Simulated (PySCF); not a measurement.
C₃H₃F₄, charge +1, singlet, geometry from GFN2-xTB (a state made from the parent by changing its charge); B3LYP/6-31G, IEF-PCM(water) run with PySCF.

Starting point, a job that works:

Here is a job for PySCF.
```python
from pyscf import gto, scf, dft, solvent

mol = gto.Mole()
mol.atom = '''
    F     1.738277   -0.220576   -1.035290
    C     1.267589   -0.098728    0.135947
    F     2.012337    0.591462    0.900269
    C     0.019453   -0.640033    0.540875
    C    -1.271916    0.280441    0.152006
    F    -1.259929    0.480229   -1.152788
    F    -2.334240   -0.423249    0.477095
    H    -0.195073   -1.573542   -0.004641
    H    -0.044080   -0.764521    1.628891
    H    -1.259615    1.237173    0.699211
'''
mol.basis = '6-31g'
mol.charge = 1
mol.spin = 0
mol.verbose = 4
mol.build()

mf = dft.RKS(mol)
mf.xc = 'b3lyp'
mf = mf.PCM()
mf.with_solvent.method = 'IEF-PCM'
mf.with_solvent.eps = 78.3553
mf.kernel()
```

It converges to -515.08098 Eh.

Edit:
```diff
 mf = mf.PCM()
-mf.with_solvent.method = 'IEF-PCM'
+mf.with_solvent.method = 'IEFPCM-SMD'
 mf.with_solvent.eps = 78.3553
```

Q: What happens when this is run?

A: The model's name is misspelt. The program stops before any SCF cycle: `RuntimeError: Unknown implicit solvent model: IEFPCM-SMD`.

Edit:
```diff
 mf.with_solvent.method = 'IEF-PCM'
-mf.with_solvent.eps = 78.3553
+mf.with_solvent.eps = 'water'
 mf.kernel()
```

Q: Predict the outcome of the edited job.

A: Eps was given the solvent's name. The program stops before any SCF cycle: `TypeError: unsupported operand type(s) for -: 'str' and 'float'`.

Edit:
```diff
 mf.xc = 'b3lyp'
-mf = mf.PCM()
-mf.with_solvent.method = 'IEF-PCM'
-mf.with_solvent.eps = 78.3553
+mf.PCM()
 mf.kernel()
```

Q: Predict the outcome of the edited job.

A: mf.PCM() returns a new object, which wasn't kept. The run ends without an error, but with the wrong result: -514.97142 Eh against -515.08098 Eh for the correct input (68.7 kcal/mol).
